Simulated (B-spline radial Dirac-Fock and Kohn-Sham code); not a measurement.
**Form factor and incoherent scattering function of Cf⁵⁶⁺**

System: Cf⁵⁶⁺, 1s2 2s2 2p6 3s2 3p6 3d10 4s2 4p6 4d6.

Model: configuration-average Dirac-Fock orbitals. Program: a radial B-spline solver. f₀ is the Fourier transform of the spherical electron density, S the Waller-Hartree incoherent function, and s = sin θ/λ.

| s (Å⁻¹) | f₀ | S |
| --- | --- | --- |
| 0 | 42.000 | 0.000 |
| 0.05 | 41.970 | 0.026 |
| 0.1 | 41.879 | 0.105 |
| 0.15 | 41.728 | 0.234 |
| 0.2 | 41.519 | 0.414 |
| 0.25 | 41.253 | 0.641 |
| 0.3 | 40.931 | 0.914 |
| 0.35 | 40.556 | 1.229 |
| 0.4 | 40.131 | 1.583 |
| 0.45 | 39.658 | 1.973 |
| 0.5 | 39.140 | 2.394 |
| 0.6 | 37.984 | 3.318 |
| 0.7 | 36.693 | 4.323 |
| 0.8 | 35.297 | 5.380 |
| 0.9 | 33.828 | 6.464 |
| 1 | 32.317 | 7.552 |
| 1.1 | 30.792 | 8.630 |
| 1.2 | 29.280 | 9.686 |
| 1.4 | 26.380 | 11.708 |
| 1.6 | 23.753 | 13.596 |
| 1.8 | 21.467 | 15.354 |
| 2 | 19.535 | 16.990 |
| 2.5 | 16.011 | 20.548 |
| 3 | 13.623 | 23.368 |
| 3.5 | 11.680 | 25.608 |
| 4 | 9.942 | 27.471 |
| 5 | 7.221 | 30.492 |
| 6 | 5.665 | 32.816 |

f₀ starts at the number of electrons, 42, and has fallen to half at s ≈ 1.85 Å⁻¹. The sum of ⟨r²⟩ over the electrons is 1.646 bohr².

Values without a named source are computed, but for edge energies of neutral atoms, which are taken from tables.
